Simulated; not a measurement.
An input meant for C₄H₁₆CrF₂N₄²⁺, that is trans-[CrF2(en)2]+ with one electron fewer (charge 2, singlet; with a point charge).

```yaml
crystal:
  periodic: [true, true, true]
  atoms:
    - {symbol: C, position_ang: [2.478885, 1.499470, -0.336770]}
    - {symbol: C, position_ang: [1.510672, 2.474896, 0.320545]}
    - {symbol: C, position_ang: [-2.481396, -1.499576, -0.318241]}
    - {symbol: C, position_ang: [-1.508132, -2.474715, 0.332003]}
    - {symbol: Cr, position_ang: [0.000086, -0.000159, 0.000828]}
    - {symbol: F, position_ang: [0.006840, -0.000879, 1.839548]}
    - {symbol: F, position_ang: [-0.006879, 0.000589, -1.838063]}
    - {symbol: N, position_ang: [2.096179, 0.123128, 0.064039]}
    - {symbol: N, position_ang: [0.130666, 2.095274, -0.070533]}
    - {symbol: N, position_ang: [-2.095533, -0.123003, 0.078834]}
    - {symbol: N, position_ang: [-0.131219, -2.095508, -0.070266]}
    - {symbol: H, position_ang: [2.324815, -0.050714, 1.056238]}
    - {symbol: H, position_ang: [2.595266, -0.572625, -0.507386]}
    - {symbol: H, position_ang: [3.528084, 1.742877, -0.066607]}
    - {symbol: H, position_ang: [2.388676, 1.555961, -1.441254]}
    - {symbol: H, position_ang: [1.573086, 2.390732, 1.425190]}
    - {symbol: H, position_ang: [1.756479, 3.521664, 0.043243]}
    - {symbol: H, position_ang: [-0.048219, 2.320810, -1.062532]}
    - {symbol: H, position_ang: [-0.559975, 2.598734, 0.503250]}
    - {symbol: H, position_ang: [-2.317750, 0.051797, 1.072294]}
    - {symbol: H, position_ang: [-2.597926, 0.572330, -0.490179]}
    - {symbol: H, position_ang: [-3.528470, -1.742765, -0.039777]}
    - {symbol: H, position_ang: [-2.399859, -1.556679, -1.423368]}
    - {symbol: H, position_ang: [-1.561675, -2.389687, 1.437042]}
    - {symbol: H, position_ang: [-1.756275, -3.521644, 0.057392]}
    - {symbol: H, position_ang: [0.039713, -2.321330, -1.063596]}
    - {symbol: H, position_ang: [0.563871, -2.598985, 0.498108]}
basis:
  gaussian: {orbitals: 6-31G, point_charges: [{charge: -1.00, position_ang: [7.956, -0.855, -0.314]}]}
total_charge: 2
hamiltonian: {xc: {name: B97}}
scf: {omitted_lower_state_checks: [starts]}
output: {forces: true}
```

```sh
$ dft run in.yaml --threads 2 --pin off --events-out ev --progress --plain --max-ram 22528MiB --backend cuda --devices 0, --max-vram 18GiB
```

Output, abridged:

```
Error: YAML parse error: error: line 2 column 3: crystal: missing field `lattice` (a structure is typed as `lattice` and `atoms`, a molecule's as `atoms` in Å alone, or read from a run's directory, `checkpoint`)
 --> <input>:2:3
  |
1 | crystal:
2 |   periodic: [true, true, true]
  |   ^ crystal: missing field `lattice` (a structure is typed as `lattice` and `atoms`, a molecule's as `atoms` in Å alone, or read from a run's directory, `checkpoint`)
3 |   atoms:
4 |     - {symbol: C, position_ang: [2.478885, 1.499470, -0.336770]}
  |
```

Task: What is wrong with this run?

Result: The species is marked periodic without a cell. The input was rejected before any iteration.

Run time: the calculation behind this (27 atoms in its input) lasted 0.06 s of wall time on one NVIDIA H100 GPU, with 2 threads of AMD EPYC 7R13. The host and GPU were shared with other jobs. The program was a development build.
